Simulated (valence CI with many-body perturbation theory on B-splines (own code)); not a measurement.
## Missing levels of Cm62+

Level of theory: configuration interaction combined with many-body perturbation theory (CI+MBPT): six valence electrons over a frozen Dirac-Fock core [Ar] 3d10, a basis of 9 s, 9 p, 8 d, 6 f, 3 g, 1 h functions for each j, with the one-electron correlation potential Σ1 (screened to all orders), the two-electron term Σ2, the three-electron term Σ3, Breit, model QED; selected single and double excitations, second order for the rest, scaled by the run's own slope (own B-spline code, finite nucleus).

The last digits are not significant, and no measured levels were compared; by estimate large intervals hold to a few tenths of a per cent, small ones and those within an open d or f shell to about a per cent. Among the levels kept, up to 680 cm⁻¹ of a level comes from second order outside the variational space, and about a tenth of that is noise between levels of different J, which matters for small intervals.

```
                         Level  E (× 10³ cm⁻¹)
    (4s^2 4p1/2^2 4p3/2^2) J=2            0.00
    (4s^2 4p1/2^2 4p3/2^2) J=0          104.44
(4s^2 4p1/2^2 4p3/2 4d3/2) J=2               ?
(4s^2 4p1/2^2 4p3/2 4d3/2) J=0          1930.5
(4s^2 4p1/2^2 4p3/2 4d3/2) J=1          1940.4
(4s^2 4p1/2^2 4p3/2 4d3/2) J=3               ?
(4s^2 4p1/2^2 4p3/2 4d5/2) J=4          2541.1
(4s^2 4p1/2^2 4p3/2 4d5/2) J=2          2593.2
(4s^2 4p1/2^2 4p3/2 4d5/2) J=3          2710.0
(4s^2 4p1/2^2 4p3/2 4d5/2) J=1          2757.5
      (4s^2 4p1/2 4p3/2^3) J=1               ?
      (4s^2 4p1/2 4p3/2^3) J=2               ?
    (4s^2 4p1/2^2 4d3/2^2) J=2          3827.7
    (4s^2 4p1/2^2 4d3/2^2) J=0               ?
      (4s 4p1/2^2 4p3/2^3) J=2               ?
(4s^2 4p1/2^2 4d3/2 4d5/2) J=3          4509.1
(4s^2 4p1/2^2 4d3/2 4d5/2) J=4          4537.4
(4s^2 4p1/2^2 4d3/2 4d5/2) J=2          4557.6
(4s^2 4p1/2^2 4d3/2 4d5/2) J=1          4589.2
      (4s 4p1/2^2 4p3/2^3) J=1          4599.2
```

Levels are named by their leading jj configuration (3d3/2^4 stands for four electrons in 3d with j = 3/2), which in mixed levels can hold well under half, so a name can repeat and another be missing.

Problem. The levels stand in rising order. What does the calculation give for the missing energies?

Solution. (4s^2 4p1/2^2 4p3/2 4d3/2) J=2 1894.9; (4s^2 4p1/2^2 4p3/2 4d3/2) J=3 1943.7; (4s^2 4p1/2 4p3/2^3) J=1 3102.9; (4s^2 4p1/2 4p3/2^3) J=2 3151.8; (4s^2 4p1/2^2 4d3/2^2) J=0 3937.9; (4s 4p1/2^2 4p3/2^3) J=2 4452.5.

Time and hardware: the calculation behind this took 14 min (wall time) on one thread of Intel Xeon at 2.3 GHz. The host was shared with other jobs.
